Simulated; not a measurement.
Species: Ac V. Configuration: [Hg] 6p5 (the NIST ground configuration). Method: scalar-relativistic Kohn-Sham, r2SCAN, spin-unpolarised, spherical densities, finite nucleus; meta-GGA in the generalised Kohn-Sham scheme; Fermi nuclear charge, rms radius 5.6697 fm; computed with a radial shooting solver on a logarithmic mesh with Libxc functionals.

Normalised radial functions P(r) = r R(r), r in bohr:

```
   r/bohr * 5d, o 6p, + 5f (the largest magnitude, 1.16, reaches the edge; | marks zero, & curves that meet)
 0.001036                             &
 0.001635                             &
 0.002559                             &
 0.004037                             &
 0.006369                             &o
  0.01005                             & o
  0.01585                             +* o
  0.02481                             + * o
  0.03915                             +  o*
  0.06177                             o+       *
  0.09746                        o    |  +      *
   0.1538                          o  | *   +
   0.2407                *            |     o  +
   0.3797                    *        |  o +
   0.5991                  o   +      |                *
   0.9452           +                 o                          *
    1.491          +                  |           *      o
    2.353                  +          | *            o
    3.683                          +  *  o
    5.811                             &
```

5d: eigenvalue -116.52 eV, 2 radial nodes at r = 0.163, 0.452 bohr, <r> = 0.958 bohr, 90 % of the charge inside 1.40 bohr. 6p: eigenvalue -52.909 eV, 4 radial nodes at r = 0.0622, 0.177, 0.411, 0.948 bohr, <r> = 1.87 bohr, 90 % of the charge inside 2.65 bohr. 5f (empty): eigenvalue -31.960 eV, 1 radial node at r = 0.473 bohr, <r> = 1.56 bohr, 90 % of the charge inside 2.45 bohr.

The calculation behind this needed 0.16 s of wall time on one thread (processor not recorded).
